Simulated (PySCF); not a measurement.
**Rn: excitation energy**

Rn [Rn] (1S) → Rn [Xe] 4f14 5d10 6s2 6p5 7s1 (3P), as a difference of total energies. Computed with PySCF 2.14 in aug-cc-pVQZ-PP with one added diffuse shell each of s, p, d, f, g type with ECP60MDF (8s8p6d4f3g, 117 functions), with a scalar-relativistic core potential. Correlated levels: valence: 5s2 5p6 5d10 frozen. The calculations carry no spin-orbit coupling.

```
           method  excitation energy (cm⁻¹)
              UHF                     58282
              LDA                     62277
              PBE                     60831
             PBE0                     61994
           r2SCAN                     63076
          wB97X-V                     63782
           revPBE                     60739
              M06                     60218
    MP2 (valence)                     62462
SCS-MP2 (valence)                     62888
```

The promoted electron is Rydberg-like, and one or two diffuse shells describe it only roughly, which tends to raise the upper state.
